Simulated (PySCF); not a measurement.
Isomers of C9H7OP, mass 162.023 u with the commonest isotopes. The calculation used PBE0/pcSseg-1 in PySCF (dipole) on a GFN2-xTB geometry, gas phase. One conformer each, none proved a minimum here; rigid rotors.

Question: Order these by out-of-plane moment Σ m c² = (Ia + Ib − Ic)/2, smallest first.
A. `[CH:1]#[C:2][c:3]1[cH:4][cH:5][cH:6][p:7][c:8]1[C:9]([CH3:10])=[O:11]` with P7–C8–C9–C10 20°
B. `[CH:1]#[C:2][c:3]1[cH:4][cH:5][p:6][c:7]([C:8]([CH3:9])=[O:10])[cH:11]1` with P6–C7–C8–C9 180°
C. `[cH:1]1[cH:2][cH:3][c:4](-[c:5]2[o:6][cH:7][cH:8][p:9]2)[cH:10][cH:11]1` with C3–C4–C5–O6 0°
D. `[cH:1]1[cH:2][cH:3][c:4](-[c:5]2[cH:6][o:7][cH:8][p:9]2)[cH:10][cH:11]1` with C3–C4–C5–C6 -19°

Answer: C (0.00 u·Å²), B (1.58 u·Å²), D (5.00 u·Å²), A (6.38 u·Å²).

Question: Order these by rotational constant A, largest first.
A. `[CH:1]#[C:2][c:3]1[cH:4][cH:5][cH:6][p:7][c:8]1[C:9]([CH3:10])=[O:11]` with P7–C8–C9–C10 20°
B. `[CH:1]#[C:2][c:3]1[cH:4][cH:5][p:6][c:7]([C:8]([CH3:9])=[O:10])[cH:11]1` with P6–C7–C8–C9 180°
C. `[cH:1]1[cH:2][cH:3][c:4](-[c:5]2[cH:6][o:7][cH:8][p:9]2)[cH:10][cH:11]1` with C3–C4–C5–C6 -19°
D. `[CH:1]#[C:2][c:3]1[cH:4][cH:5][c:6]([C:7]([CH3:8])=[O:9])[p:10][cH:11]1` with C5–C6–C7–C8 -1°
E. `[CH2:1]=[CH:2][c:3]1[o:4][c:5]2[cH:6][cH:7][cH:8][cH:9][c:10]2[p:11]1` with C1–C2–C3–O4 0°

Answer: C (2751 MHz), D (2631 MHz), E (2358 MHz), B (1597 MHz), A (1298 MHz).

Question: Order these by radius of gyration √(Σ m r²/M), smallest first.
A. `[CH:1]#[C:2][c:3]1[cH:4][cH:5][c:6]([C:7]([CH3:8])=[O:9])[p:10][cH:11]1` with C5–C6–C7–C8 -1°
B. `[cH:1]1[cH:2][cH:3][c:4](-[c:5]2[cH:6][o:7][cH:8][p:9]2)[cH:10][cH:11]1` with C3–C4–C5–C6 -19°
C. `[cH:1]1[cH:2][cH:3][c:4](-[c:5]2[o:6][cH:7][cH:8][p:9]2)[cH:10][cH:11]1` with C3–C4–C5–O6 0°
D. `[CH2:1]=[CH:2][c:3]1[o:4][c:5]2[cH:6][cH:7][cH:8][cH:9][c:10]2[p:11]1` with C1–C2–C3–O4 0°
E. `[CH:1]#[C:2][c:3]1[cH:4][cH:5][cH:6][p:7][c:8]1[C:9]([CH3:10])=[O:11]` with P7–C8–C9–C10 20°

Answer: E (2.316 Å), D (2.388 Å), C (2.471 Å), B (2.507 Å), A (2.590 Å).

```tsv
SMILES	point group	Ia (u·Å²)	Ib (u·Å²)	Ic (u·Å²)	κ	μa (D)	μb (D)	μc (D)
c1ccc(-c2cocp2)cc1	C1	183.70	839.23	1012.94	-0.91	0.38	0.97	0.16
c1ccc(-c2occp2)cc1	Cs	184.87	804.70	989.57	-0.89	0.05	1.05	0.00
C#Cc1ccpc(C(C)=O)c1	Cs	316.47	701.31	1014.63	-0.59	3.34	1.63	0.01
C#Cc1cccpc1C(C)=O	C1	389.40	486.32	862.97	0.27	2.57	0.77	0.78
C=Cc1oc2ccccc2p1	Cs	214.28	709.76	924.04	-0.82	0.38	0.89	0.00
C#Cc1ccc(C(C)=O)pc1	Cs	192.07	896.50	1085.39	-0.91	2.11	3.41	0.02
```

Time and hardware: 6 timed runs behind this (PBE0/pcSseg-1 NMR shielding; inputs of 18 atoms) took 46 s to 2.3 min of wall time each (median 56 s), on one thread of various Arm Neoverse and Intel Xeon processors (where recorded). Some hosts were shared with other jobs.
